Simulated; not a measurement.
Consider the isomerisation: `C[SiH](O)O[SiH3]` → `O[SiH2]C[SiH2]O`.

Isolated molecules relaxed with PBE0-D4/def2-TZVP; ΔE leaves out vibrations. CCSD(T)/CBS is the MP2 limit (def2-TZVPP, def2-QZVPP) plus CCSD(T) − MP2 in def2-TZVPP, frozen cores. Functionals use def2-TZVPP. B3LYP here is the variant with VWN-RPA as its local correlation; programs differ in this. Each species was taken in one conformer, which may not be the lowest.

(1) Is it downhill or uphill in electronic energy at CCSD(T)/CBS, and by how much? (Estimate.)

(2) What do these levels give: PBE0-D4, ωB97X-V, ωB97M-V, B2PLYP, r2SCAN, B3LYP, MP2/def2-TZVPP, SCS-MP2/def2-TZVPP, CCSD/def2-TZVPP, SCS-MP2/def2-QZVPP, HF/CBS(def2), MP2/CBS(def2)? (An estimate is asked.)

Largest T1 diagnostic among the species: 0.011.

Results:

(1) The program gave: Uphill: ΔE = +1.17 eV.

(2) The calculation gave: PBE0-D4 1.08, ωB97X-V 1.16, ωB97M-V 1.14, B2PLYP 1.22, r2SCAN 1.16, B3LYP 1.24, MP2/def2-TZVPP 1.16, SCS-MP2/def2-TZVPP 1.22, CCSD/def2-TZVPP 1.21, SCS-MP2/def2-QZVPP 1.23, HF/CBS(def2) 1.46, MP2/CBS(def2) 1.16 eV.

In def2-TZVPP, CCSD(T) changes the Hartree–Fock value by −0.27 eV (the triples alone add −0.04 eV) and MP2 changes it by −0.27 eV. The D4 term adds −0.04 eV with B3LYP and −0.02 eV with PBE0; it sums over pairs of atoms, weighted by their polarisabilities, and B3LYP, whose exchange is more repulsive, gets the larger term. From PBE to PBE0 (25 % exact exchange), in def2-TZVPP and without D4, ΔE moves by +0.05 eV.

Wall-clock times of runs on species here (13 atoms): wB97X-V/def2-TZVPP single point (2 runs), 4.6 to 8 s each; CCSD(T)/def2-TZVPP single point (2 runs), 6.5 to 11 s each; MP2/def2-QZVPP single point (2 runs), 5.5 to 13 s each; PBE0-D4/def2-TZVP relaxation (2 runs), 42 to 52 s each. They ran on one NVIDIA H100 GPU, with 2 threads of AMD EPYC 7R13. The hosts and some GPUs were shared, so the times are rough. The program was a development build.
